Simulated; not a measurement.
The uranium ion U31+, configuration [Kr] 4d10 4f14 5s1. Method: scalar-relativistic Kohn-Sham, PBE, spin-polarised, spherical densities, finite nucleus; open shells are filled with parallel spins first (spin-orbit coupling, left out, can overturn this in heavy ions); Fermi nuclear charge, rms radius 5.8571 fm; computed with a radial shooting solver on a logarithmic mesh with Libxc functionals.

Unscreened Slater integrals over Kohn-Sham orbitals (hartree). They are taken over the spin-up orbitals. Empty in this configuration: 5p.

integral     value
F0(5s,5s)   1.4702
F0(5s,4f)   1.7585
G3(5s,4f)  0.20745
F0(5s,4d)   1.7494
G2(5s,4d)  0.21140
F0(5s,4p)   1.7594
G1(5s,4p)  0.17433
F0(5s,5p)   1.4113
G1(5s,5p)  0.94254
F0(4f,4f)   2.6663
F2(4f,4f)   1.3907
F4(4f,4f)  0.90184
F6(4f,4f)  0.65793
F0(4f,4d)   2.5939
F2(4f,4d)   1.2955
F4(4f,4d)  0.84134
G1(4f,4d)   1.4014
G3(4f,4d)  0.94038
G5(4f,4d)  0.68292
F0(4f,4p)   2.6308
F2(4f,4p)   1.3335
G2(4f,4p)   1.1087
G4(4f,4p)  0.79725
F0(4f,5p)   1.6563
F2(4f,5p)  0.55833
G2(4f,5p)  0.17174
G4(4f,5p)  0.16193
F0(4d,4d)   2.5633
F2(4d,4d)   1.3093
F4(4d,4d)  0.88587
F0(4d,4p)   2.5955
F2(4d,4p)   1.3344
G1(4d,4p)   1.6787
G3(4d,4p)   1.0653
F0(4d,5p)   1.6484
F2(4d,5p)  0.57163
G1(4d,5p)  0.16275
G3(4d,5p)  0.16694
F0(4p,4p)   2.6343
F2(4p,4p)   1.3757
F0(4p,5p)   1.6573
F2(4p,5p)  0.56112
G0(4p,5p)  0.12150
G2(4p,5p)  0.15893
F0(5p,5p)   1.3618
F2(5p,5p)  0.73213

Run time: the calculation behind this needed 0.25 s of wall time on one thread (processor not recorded).
